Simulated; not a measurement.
All-electron atom: Np XVIII in [Xe] 4f14 5d8 (the NIST ground configuration).

All-electron calculation, non-relativistic Kohn-Sham, LDA (Slater exchange, Perdew-Wang correlation), spin-unpolarised, spherical densities, point nucleus; relativity is left out, which matters for an element this heavy. Program: a radial shooting solver on a logarithmic mesh with Libxc functionals.

Energy parts (eV):
part                       energy
total                  -713986.99
kinetic                 713807.89
electron-nucleus      -1669224.47
Hartree                 252864.13
exchange-correlation    -11434.53

Orbitals (lengths in bohr, moments of r in powers of bohr; <r^-3> diverges for s and p1/2; r(90%) holds 90 % of the orbital's charge):
| orbital | occ. | eigenvalue (eV) | r(90%) | <r^-3> |
|---|---|---|---|---|
| 1s | 2 | -103002.6 | 0.0289 | - |
| 2s | 2 | -18171.95 | 0.104 | - |
| 2p | 6 | -17602.30 | 0.0924 | 29090 |
| 3s | 2 | -4834.679 | 0.246 | - |
| 3p | 6 | -4554.691 | 0.238 | 6602 |
| 3d | 10 | -4030.067 | 0.214 | 1203 |
| 4s | 2 | -1459.511 | 0.512 | - |
| 4p | 6 | -1329.773 | 0.516 | 1719 |
| 4d | 10 | -1087.404 | 0.522 | 288.4 |
| 4f | 14 | -751.4159 | 0.522 | 74.82 |
| 5s | 2 | -550.1301 | 1.01 | - |
| 5p | 6 | -497.7663 | 1.05 | 453.5 |
| 5d | 8 | -404.3948 | 1.14 | 67.91 |

The highest occupied level is 5d at -404.39 eV. The density falls to 0.001 e/bohr^3 at r = 1.89 bohr. Summed over all electrons, <r^2> = 15.61 bohr^2, which gives a Langevin (diamagnetic) susceptibility term of -12.4 x 10^-6 cm^3/mol. The electron density at the nucleus is 5.8e+05 e/bohr^3. Virial ratio -V/T = 2.00025.

The calculation behind this took 0.1 s of wall time on one thread (processor not recorded).
